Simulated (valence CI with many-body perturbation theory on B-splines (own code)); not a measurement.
**Questions on Rn XXII**

Level of theory: configuration interaction combined with many-body perturbation theory (CI+MBPT): five valence electrons over a frozen Dirac-Fock core [Kr] 4d10 4f14, a basis of 11 s, 11 p, 10 d, 8 f, 5 g, 2 h functions for each j, with the one-electron correlation potential Σ1 (screened to all orders), the two-electron term Σ2, the three-electron term Σ3, Breit, model QED; selected single and double excitations, second order for the rest, scaled by the run's own slope (own B-spline code, finite nucleus).

No measured levels were compared; by estimate levels hold to about 250 cm⁻¹ or 0.2 % of their energy and the worst to 1 %, as in measured heavy ions of charge 2 to 7; those with d or f electrons hold less well. The list stops below the first excitations out of the core.

Levels are named by their leading jj configuration (3d3/2^4 stands for four electrons in 3d with j = 3/2), which in mixed levels can hold well under half, so a name can repeat and another be missing.

Rates and lifetimes use the calculated energies. Strong lines usually hold to 10 to 20 %, long lifetimes can be off by a factor of two.

Q: What is the ground level?

A: (5s^2 5p1/2^2 5p3/2) J=3/2, composition 46 % 5s2.5p3 2P° + 27 % 5s2.5p3 4S° + 26 % 5s2.5p3 2D°, g = 1.375.

Q: Where does the other parity begin?

A: At (5s^2 5p1/2^2 5d3/2) J=3/2, 677960 cm⁻¹.

Q: Name the longest-lived excited levels whose lifetime is computed, and their main decay.

A: (5s^2 5p1/2 5p3/2^2) J=5/2 at 333040 cm⁻¹ lives 6.82 μs, mostly by M1 to (5s^2 5p1/2^2 5p3/2) J=3/2; (5s^2 5p1/2 5p3/2^2) J=1/2 at 362260 cm⁻¹ lives 2.33 μs, mostly by M1 to (5s^2 5p1/2^2 5p3/2) J=3/2.

Q: Among levels below 723570 cm⁻¹, which E1 lines absorb most strongly from the ground level?

A: to (5s^2 5p1/2^2 5d3/2) J=3/2 at 14.75 nm, f = 0.0154.

Q: How well does LS coupling describe the low levels?

A: Among the lowest 6 levels the leading LS term, summed over configurations, holds 65 % on average. For single configurations the figures are 64 % in LS and 98 % in jj coupling. Terms mix most in the J = 3/2 level at 677960 cm⁻¹, where the leading one holds 38 %.

Timing: a run of the calculation behind this needed 2.3 min of wall time on one thread of Arm Neoverse V1. The host was shared with other jobs.
